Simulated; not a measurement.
All-electron atom: Lv in [Rn] 5f14 6d10 7s2 7p4 (a chosen configuration; the ground configuration is not known). Calculated with a radial shooting solver on a logarithmic mesh with Libxc functionals: scalar-relativistic Kohn-Sham, PBEsol, spin-polarised, spherical densities, finite nucleus; open shells are filled with parallel spins first (spin-orbit coupling, left out, can overturn this in heavy ions); Fermi nuclear charge, rms radius 6.12 fm (estimated from 0.836 A^(1/3) + 0.57 fm).

X-ray form factor f0, the Fourier transform of the density (f0(0) = 116):

sin(theta)/lambda (1/angstrom),f0 (electrons)
0.05,114.308
0.1,110.042
0.15,104.667
0.2,99.120
0.25,93.756
0.3,88.675
0.4,79.491
0.5,71.646
0.6,65.003
0.8,54.482
1,46.591
1.25,39.324
1.5,34.022
2,26.274

Time and hardware: the calculation behind this took 0.42 s of wall time on one thread (processor not recorded).
